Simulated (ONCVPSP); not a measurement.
**What one change does to a pseudopotential (Th (Z = 90), ONCV)**

thorium, optimised norm-conserving Vanderbilt (ONCV), made with ONCVPSP 4.0.1 (LDA (Perdew-Zunger), scalar-relativistic). Core [Xe] 4f14 5d10, reference 6s2 6p6 6d2 7s1.75 7p0.25. Waves: 6s+7s: rc 2.65 bohr, ncon 4, nbas 9, qcut 6 1/bohr, 2 projectors; 6p+7p: rc 3.50 bohr, ncon 4, nbas 7, qcut 4.3 1/bohr, 3 projectors, debl 0.6 Ha; 6d: rc 2.85 bohr, ncon 4, nbas 7, qcut 3.9 1/bohr, 3 projectors, debl 2.2 Ha; f scattering state at 0.41 Ha: rc 3.50 bohr, ncon 3, nbas 7, qcut 3.3 1/bohr, 2 projectors, debl 1.1 Ha. Local part: polynomial inside 2.05 bohr (lpopt 5, dvloc0 0 Ha). Core correction: none.

In the f channel the program set the typed energies aside and used -0.159, 0.941 Ha.

All-electron outer shells of the reference configuration (LDA (Perdew-Zunger), scalar-relativistic, ld1.x):

```
shell  level (eV)  outermost node (bohr)  outermost maximum (bohr)
   5d      -91.31                   0.44                      0.84
   6s      -46.50                   0.81                      1.40
   6p      -23.81                   0.92                      1.67
   7s       -4.79                   1.81                      3.49
   6d       -3.48                   1.13                      2.43
   7p       -1.52                   2.27                      4.89
```

Change: fully relativistic. In the f channel the program set the typed energies aside and used -0.143, 0.957 Ha (j = l + 1/2; the other j can differ).

Cutoffs: the cutoffs (Ha) at which the residual kinetic energy of the hardest occupied pseudo-wave falls to 1 and 0.1 mHa per electron; they do not see the model core or the augmentation charge, which bear on the density cutoff. Errors are all-electron minus pseudo energies relative to the spin-unpolarised reference configuration.

What does the change do?

The potential gets neither clearly harder nor softer (10 Ha and 12 Ha → 10 Ha and 12 Ha); of the 4 tests that both files solve, the error grows in 0 and shrinks in 3 by more than 15 % and 0.3 meV (median size 2.5 → 0.3 meV); neither file shows a bound ghost.

```csv
quantity,base,changed
"cutoff, loose",10 Ha,10 Ha
"cutoff, tight",12 Ha,12 Ha
loose cutoff by channel,"s 10 Ha, p 4.8 Ha, d 4.3 Ha","s 10 Ha, p 5.5 Ha, d 4.5 Ha"
bound ghosts,none,none
GHOST(+) flags under 300 eV,s at 85.5 eV,s at 85.3 eV
"error for 6s2 6p6 6d2 7s2 7p0, meV [ΔE -0.81 → -0.80 eV]",+0.1,0.0
"error for 6s2 6p6 6d2 7s1 7p0, meV [ΔE 6.28 → 6.30 eV]",-2.4,-0.3
"error for 6s2 6p6 6d2 7s0 7p0, meV [ΔE 18.76 eV]",-7.5,-1.9
"error for 6s2 6p6 6d2 7s0 7p1, meV [ΔE 10.39 → 10.30 eV]",-2.6,-0.4
s: phases at 2.69 bohr within 0.05 rad from the reference energy up to (Ha; the scan ends near 5),2.8,2.8
```

Base: The cutoffs count occupied waves only; projector 2 of the f channel, the hardest unoccupied one, needs 30 Ha at the loose tolerance. Changed file: The cutoffs count occupied waves only; projector 2 of the f channel, the hardest unoccupied one, needs 31 Ha at the loose tolerance.

Of two timed runs behind this, the shorter took 6.9 s of wall time and the longer 12 s, on one thread (processor not recorded).
